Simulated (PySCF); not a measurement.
These 5 structures share the formula C5H14AlN. Method: PBE0-D3(BJ)/def2-SVP geometry optimisation, gas phase (PySCF). One conformer each; no zero-point energy, no entropy. No frequencies were run at this level. Point groups hold within 0.08 Å.

Problem. Order them by energy at this level, lowest first, and give relative energies in kJ/mol.
A. `[CH2:1]=[CH:2][AlH2-:3][N+:4]([CH3:5])([CH3:6])[CH3:7]` with C1–C2–Al3–N4 178°
B. `[CH3:1][N+:2]1([CH3:3])[CH2:4][CH2:5][CH2:6][AlH2-:7]1` with C1–N2–C4–C5 163°, N2–C4–C5–C6 -53°, C4–C5–C6–Al7 32°, C5–C6–Al7–N2 -7°
C. `[CH3:1][N@@H+:2]([AlH3-:3])[CH:4]1[CH2:5][CH2:6][CH2:7]1` with C1–N2–C4–C5 169°, N2–C4–C5–C6 -143°, C4–C5–C6–C7 20°, C5–C6–C7–C4 -20°, N2–C4–C7–C6 142°
D. `[CH3:1][CH2:2][CH2:3][AlH:4][N:5]([CH3:6])[CH3:7]` with C1–C2–C3–Al4 -179°, C2–C3–Al4–N5 69°
E. `[CH2:1]=[CH:2][CH2:3][N+:4]([CH3:5])([CH3:6])[AlH3-:7]` with C1–C2–C3–N4 -115°, C2–C3–N4–C5 63°

Solution. D (0.0), B (14.0), C (97.1), A (123.5), E (139.8).

| SMILES | E (Eh) | E rel (kJ/mol) | dipole (D) | point group | A, B, C (MHz) |
| --- | --- | --- | --- | --- | --- |
| CC[CH2][AlH][N](C)C | -495.48802 | 0.0 | 0.87 | C1 | 4242, 932.9, 816.4 |
| C[N+]1(C)CC[CH2][AlH2-]1 | -495.48268 | 14.0 | 4.54 | C1 | 2777, 1947, 1555 |
| C[N@@H+]([AlH3-])C1CCC1 | -495.45106 | 97.1 | 5.68 | C1 | 3554, 1355, 1050 |
| C=[CH][AlH2-][N+](C)(C)C | -495.44097 | 123.5 | 5.30 | – | 3625, 1183, 1108 |
| C=CC[N+](C)(C)[AlH3-] | -495.43478 | 139.8 | 5.54 | C1 | 3571, 1211, 1160 |

Problem. How do the relative energies change in single points at PBE0/pcSseg-1 (no added dispersion term) on the same geometries?

Solution. 
```tsv
SMILES	PBE0-D3(BJ)/def2-SVP (kJ/mol)	PBE0/pcSseg-1 (kJ/mol)	shift
CC[CH2][AlH][N](C)C	0.0	0.0	0.0
C[N+]1(C)CC[CH2][AlH2-]1	14.0	24.7	+10.7
C[N@@H+]([AlH3-])C1CCC1	97.1	109.8	+12.7
C=[CH][AlH2-][N+](C)(C)C	123.5	122.6	-0.9
C=CC[N+](C)(C)[AlH3-]	139.8	144.0	+4.2
```

Each column counts from its own lowest isomer. The order is unchanged; the largest shift is 12.7 kJ/mol.

Wall-clock times with 21 atoms in the input: PBE0/pcSseg-1 NMR shielding (5 runs), 31 to 52 s each; PBE0-D3(BJ)/def2-SVP geometry optimisation (5 runs), 63 s to 3.8 min each. They ran on one thread of various Arm Neoverse and Intel Xeon processors (where recorded). This isn't a like-for-like benchmark. Some hosts were shared with other jobs.
